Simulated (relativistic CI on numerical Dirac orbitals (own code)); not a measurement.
**Sensitivity of the levels of Pu LXI to α**

Calculated at this level of theory: Dirac-Coulomb-Breit CI, separate exchange-only KLI orbitals for each configuration, derivatives by finite differences, unscaled Slater integrals, QED left out (own radial code, finite nucleus).

CI space (outside the closed core [Ar] 3d10): 4s2 4p4, 4s 4p5, 4s2 4p3 4d, 4p6, 4s2 4p2 4d2, 4s2 4p3 4f, 4s 4p4 4d, 4s2 4p2 4f2. Levels of other configurations are missing.

With x = (α/α₀)² − 1 an excitation energy changes as ω = ω₀ + qx; K = 2q/ω₀ is the relative enhancement. Terms are leading LS components, so labels can repeat.

Lowest level 4s2 4p4 3P_2.

```csv
Level,ω₀ (cm⁻¹),q (cm⁻¹)
4s2 4p4 1S_0,103288,4618
4s2 4p3 4d 3D°_2,1867587,118200
4s2 4p3 4d 3P°_0,1904354,119800
4s2 4p3 4d 3D°_1,1914522,129100
4s2 4p3 4d 3F°_3,1916530,121800
4s2 4p3 4d 3F°_4,2447193,701900
4s2 4p3 4d 3D°_2,2504015,734300
4s2 4p3 4d 3D°_3,2627540,723700
4s2 4p3 4d 3D°_1,2672743,729300
4s2 4p4 3P_1,2756831,3.931e+06
4s2 4p4 1D_2,2805828,3.923e+06
4s2 4p2 4d2 3F_2,3736142,263000
4s2 4p2 4d2 3P_0,3843526,272000
```

At this charge energies of transitions that change n are usually good to better than 1 %, and those within a shell (Δn = 0) to a few per cent.

(1) Which transition from the lowest level has the largest |K|?

Results:

(1) 4s2 4p4 3P_1 at 2756831 cm⁻¹, K = 2.85.
